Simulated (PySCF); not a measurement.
Computed with delta-SCF UKS SCAN, pcX-2 on the ionised atom, pcseg-1 elsewhere, spin-free X2C (PySCF). Geometries: PBE0-D3(BJ)/def2-SVP; isolated species, one conformer each. Values against the vacuum level. Spin–orbit coupling isn't in the SCF: each 2p doublet comes from a relaxed spin-free hole plus a matrix of the shell (mean-field spin–orbit coupling and the ground-state 2p splitting), with 2p3/2 averaged over its two sublevels.

Question: Rank by computed C 1s binding energy, lowest first.
A. C1 in `[CH2:1]1[CH2:2][S:3][CH2:4][S:5]1`
B. C3 in `[BH2:1][C:2]#[C:3][CH2:4][Cl:5]`
C. C5 in `[CH3:1][S+:2]([CH3:3])[AlH2-:4][CH2:5][Cl:6]`

Answer: C (290.66 eV), B (291.22 eV), A (291.57 eV).

The highest is bonded to S, C and 2 H, the lowest to Cl, 2 H and Al; the range is 0.91 eV.

Question: Order these sites by rising Cl 1s binding energy.
A. Chlorine in `[K][Cl]`
B. Chlorine in `C[S+](C)[AlH2-][CH2]Cl`
C. Chlorine in `C(CCl)#CB`

Answer: A (2824.74 eV), B (2827.83 eV), C (2828.61 eV).

From the lowest up, the atoms are bonded to: K (2824.74); C (2827.83); C (2828.61).

Question: Order these sites by rising Cl 2p3/2 binding energy.
A. Chlorine in `[Cl][K]`
B. Chlorine in `C(Cl)C#CB`
C. Chlorine in `C[S+](C)[AlH2-][CH2]Cl`

Answer: A (202.12 eV), C (205.23 eV), B (206.01 eV).

The highest is bonded to C, the lowest to K; the range is 3.89 eV.

1 of these hole states is spin-contaminated (⟨S²⟩ 0.88, against 0.75; counted from 0.85) and less certain.

Timing: 4 timed runs behind this (inputs of 2 to 16 atoms) needed 1.5 s to 2.3 min of wall time each, on one thread of Arm Neoverse V2 or Intel Xeon Platinum 8488C (where recorded). Some hosts were shared with other jobs, which can slow a run.
